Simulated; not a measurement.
Someone proposes this structure and relaxes it. CH6Cl2Si2 (intended: SMILES C[Si]([SiH3])(Cl)Cl), H10 moved onto Si2.

```xyz
11

C     -1.3897    -0.7275    -0.1315
Si    -0.1130     0.6334    -0.1580
Si     1.8758    -0.2064     0.4097
Cl    -0.6537     2.1265     1.2061
Cl    -0.0006     1.4497    -2.0824
H     -2.3787    -0.3118    -0.4134
H     -1.1012    -1.5188    -0.8535
H     -1.4471    -1.1603     0.8883
H      2.8814     0.8660     0.3887
H      0.5339    -0.3707    -1.0149
H      1.7929    -0.7800     1.7609
```
Charge 0, spin multiplicity 1.

The numbers are results of B3LYP (VWN5)-D3(BJ)/def2-TZVP, restricted as run, not measurements.

After 16 energy evaluations the energy has fallen by 96.4 kcal/mol and the intended bonds are there. Against the start: No longer counted as bonds: Si2–H10 (1.47 → 3.16 Å). Newly counted as bonds: Si3–H10 (1.96 → 1.48 Å). The end point (Cs): minimum.

Final geometry:
```xyz
11

C     -1.6541    -0.6165    -0.1420
Si    -0.3004     0.6589    -0.1463
Si     1.8535    -0.1442     0.2893
Cl    -0.7490     2.0950     1.2817
Cl    -0.2766     1.5833    -2.0031
H     -2.6170    -0.1471    -0.3508
H     -1.4622    -1.3734    -0.9052
H     -1.7086    -1.1054     0.8328
H      2.8140     0.9814     0.2488
H      2.2196    -1.1528    -0.7348
H      1.8808    -0.7790     1.6295
```

Bonds are judged by distance (1.2 times the sum of covalent radii, 1.32 for bridging hydrogen, 1.5 where pieces are held stiffly; atoms across a flat four-ring of two O, N, S or halogen bridges, and doubly bridged s-block atoms, are not joined).
